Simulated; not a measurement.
One geometry of Ni(methallyl)Me(PH3) (C5H13NiP), several levels of theory.

```yaml
crystal:
  periodic: [false, false, false]
  atoms:
    - {symbol: Ni, position_ang: [0.132900, 0.361986, -0.396434]}
    - {symbol: C, position_ang: [-1.126119, 0.633901, 1.181976]}
    - {symbol: C, position_ang: [-0.018064, -0.175071, 1.513820]}
    - {symbol: C, position_ang: [-0.201214, -1.630208, 1.841307]}
    - {symbol: C, position_ang: [1.266623, 0.342585, 1.228572]}
    - {symbol: H, position_ang: [-1.065132, 1.721487, 1.314582]}
    - {symbol: H, position_ang: [-2.133988, 0.216014, 1.277237]}
    - {symbol: H, position_ang: [-0.201597, -1.764280, 2.935699]}
    - {symbol: H, position_ang: [-1.156784, -2.017470, 1.458574]}
    - {symbol: H, position_ang: [0.615509, -2.241991, 1.431608]}
    - {symbol: H, position_ang: [1.467891, 1.413307, 1.355313]}
    - {symbol: H, position_ang: [2.141265, -0.305635, 1.327787]}
    - {symbol: C, position_ang: [1.601586, 0.210620, -1.641943]}
    - {symbol: H, position_ang: [1.625374, 1.070454, -2.338631]}
    - {symbol: H, position_ang: [1.468912, -0.694292, -2.265937]}
    - {symbol: H, position_ang: [2.597426, 0.142601, -1.177174]}
    - {symbol: P, position_ang: [-1.368226, 0.605327, -1.896311]}
    - {symbol: H, position_ang: [-2.101418, 1.823889, -1.926844]}
    - {symbol: H, position_ang: [-2.494962, -0.263162, -1.941044]}
    - {symbol: H, position_ang: [-1.049982, 0.549928, -3.282156]}
basis:
  gaussian: {orbitals: def2-TZVP, initial_orbitals: start.molden}
hamiltonian: {xc: {name: CAM-B3LYP}, dispersion: d4}
scf: {omitted_lower_state_checks: [starts]}
output: {orbitals: {seedname: orbitals}}
```

The file start.molden holds the orbitals of an earlier run on this structure, at another level or in another basis.

```sh
$ dft run in.yaml --threads 4 --pin off --events-out ev --progress --plain --max-ram 8704MiB
```

Output, abridged:

```
Functional definition: CAM-B3LYP
  name "CAM-B3LYP"
  cite "Yanai, Tew & Handy, Chem. Phys. Lett. 393, 51 (2004) doi:10.1016/j.cplett.2004.06.011"
  cite "Iikura, Tsuneda, Yanai & Hirao, J. Chem. Phys. 115, 3540 (2001) doi:10.1063/1.1383587"
  cite "Becke, Phys. Rev. A 38, 3098 (1988) doi:10.1103/PhysRevA.38.3098"
  cite "Lee, Yang & Parr, Phys. Rev. B 37, 785 (1988) doi:10.1103/PhysRevB.37.785"
  cite "Vosko, Wilk & Nusair, Can. J. Phys. 58, 1200 (1980) doi:10.1139/p80-159"
  parameter alpha = 0.19
  parameter beta = 0.46
  parameter omega = 0.33/bohr
  parameter ac = 0.81
  # Exact exchange under (alpha + beta erf(omega r))/r, Becke's under what is left of 1/r.
  exchange = (1 - alpha - beta)*b88_x + beta*b88_x_sr(omega) + alpha*exact_x + beta*exact_x_lr(omega)
  correlation = (1 - ac)*vwn5_c + ac*lyp_c
these checks for a lower state are left out or cut short: starts
2266 factors; their error is unknown
592 factors; integrals over basis functions are off by at most 1.8e-5 eV
mean field evaluation 1: about -55731.0507 eV, gradient 8.7e0 eV
mean field evaluation 2: about -55731.1862 eV, gradient 1.3e-1 eV
mean field evaluation 4: about -55731.2326 eV, gradient 7.2e-4 eV
mean field -55731.23257479 eV, -2048.0850211373 hartree, gradient 1.4e-5 eV, S^2 0.000000; 0 other end points of the search recorded, 0 dependent functions left out
reference -55731.23275604 eV, -2048.0850277981 hartree; 43, 43 occupied and 272, 272 virtual orbitals, 2266 factors
Total energy: -55731.71162890 eV, -2048.1026260511 hartree
Checks for a lower state left out: starts
```

Run time 20 s (4 threads of Arm Neoverse N1 on a shared host), peak host memory 1.6 GiB.

As the first input, with `correlation: {method: mp2}` and without the key `hamiltonian` (abridged; 27 s):

```
Functional definition: HF
mean field -55631.37461636 eV, -2044.4153088511 hartree, gradient 7.7e-6 eV, S^2 0.000000; unrestricted orbitals would lower it
15 core orbitals not correlated: weight in the atoms' cores, before any rotation towards them, 1.000 or more for the frozen orbitals, at most 0.000 for the correlated occupied ones
second order -48.13325761 eV of doubles, -0.00000000 eV of singles
Total energy: -55679.50787397 eV, -2046.1841734424 hartree
Checks for a lower state left out: starts
```

As the first input, with `gaussian: {orbitals: def2-SVP, initial_orbitals: start.molden}`, `hamiltonian: {xc: pbe, dispersion: d4}` (abridged; 5.5 s):

```
Functional definition: PBE
mean field -55699.25745488 eV, -2046.9099571541 hartree, gradient 9.3e-6 eV, S^2 0.000000
Total energy: -55699.80324167 eV, -2046.9300144487 hartree
Checks for a lower state left out: starts
```

First input, but with `hamiltonian: {xc: {name: BLYP}, dispersion: d4}` (abridged; 9.5 s):

```
Functional definition: BLYP
mean field -55731.67314041 eV, -2048.1012116252 hartree, gradient 1.5e-5 eV, S^2 0.000000
Total energy: -55732.84397033 eV, -2048.1442388310 hartree
Checks for a lower state left out: starts
```

The first input with `hamiltonian: {xc: pbe}`, `correlation: {method: rpa}` and without the key `output` (abridged; 28 s):

```
Functional definition: PBE
mean field -55714.46562508 eV, -2047.4688471007 hartree, gradient 8.7e-6 eV, S^2 0.000000
15 core orbitals not correlated: weight in the atoms' cores, before any rotation towards them, 1.000 or more for the frozen orbitals, at most 0.000 for the correlated occupied ones
Total energy: -55700.49293202 eV, -2046.9553601016 hartree
Checks for a lower state left out: starts
```

Geometry: PBE0-D4/def2-SVP.

Correlated methods freeze 15 core orbitals; core or outer-core shells of Ni are correlated, in sets that lack core-valence functions. At MP2/def2-TZVP the restricted singlet (for correlated methods, its reference) is unstable: a solution with broken spin symmetry lies lower.
